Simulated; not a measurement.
Values are calculated unless marked as measured or tabulated.
The holmium ion Ho+, configuration [Xe] 4f11 6s1.

Code: a radial shooting solver on a logarithmic mesh with Libxc functionals. Model: scalar-relativistic Kohn-Sham, Wu-Cohen GGA, spin-unpolarised, spherical densities, point nucleus.

Energy parts (eV):
part                      energy
total                 -343274.49
kinetic                371281.70
electron-nucleus      -840906.75
Hartree                133672.86
exchange-correlation    -7322.30

Orbitals (lengths in bohr, moments of r in powers of bohr; r(90%) holds 90 % of the orbital's charge):
[
 {"orbital": "1s", "occ.": "2", "eigenvalue (eV)": "-55502.10", "r(90%)": "0.0376"},
 {"orbital": "2s", "occ.": "2", "eigenvalue (eV)": "-9288.845", "r(90%)": "0.136"},
 {"orbital": "2p", "occ.": "6", "eigenvalue (eV)": "-8230.387", "r(90%)": "0.127"},
 {"orbital": "3s", "occ.": "2", "eigenvalue (eV)": "-2079.457", "r(90%)": "0.337"},
 {"orbital": "3p", "occ.": "6", "eigenvalue (eV)": "-1756.036", "r(90%)": "0.342"},
 {"orbital": "3d", "occ.": "10", "eigenvalue (eV)": "-1345.520", "r(90%)": "0.323"},
 {"orbital": "4s", "occ.": "2", "eigenvalue (eV)": "-415.7782", "r(90%)": "0.745"},
 {"orbital": "4p", "occ.": "6", "eigenvalue (eV)": "-309.3482", "r(90%)": "0.801"},
 {"orbital": "4d", "occ.": "10", "eigenvalue (eV)": "-165.6027", "r(90%)": "0.897"},
 {"orbital": "4f", "occ.": "11", "eigenvalue (eV)": "-9.6970", "r(90%)": "1.49"},
 {"orbital": "5s", "occ.": "2", "eigenvalue (eV)": "-57.0064", "r(90%)": "1.85"},
 {"orbital": "5p", "occ.": "6", "eigenvalue (eV)": "-32.4764", "r(90%)": "2.24"},
 {"orbital": "5d", "occ.": "0", "eigenvalue (eV)": "-6.7600", "r(90%)": "4.49"},
 {"orbital": "6s", "occ.": "1", "eigenvalue (eV)": "-8.8816", "r(90%)": "5.34"},
 {"orbital": "6p", "occ.": "0", "eigenvalue (eV)": "-5.3517", "r(90%)": "7.04"}
]

The highest occupied level is 6s at -8.882 eV. For comparison, the ionisation energy in NIST's Atomic Spectra Database is 11.78 eV (semi-empirical). In exact Kohn-Sham theory the highest level is minus the ionisation energy, but local and semilocal functionals leave it too shallow, through self-interaction and a potential that decays too fast; potentials with the right tail come closer. The density falls to 0.001 e/bohr^3 at r = 4.39 bohr.

Beside tabulated values, note that spin-unpolarised runs miss the spin-polarisation part of the exchange energy of open shells.

The run behind this took 0.18 s of wall time on one thread (processor not recorded).
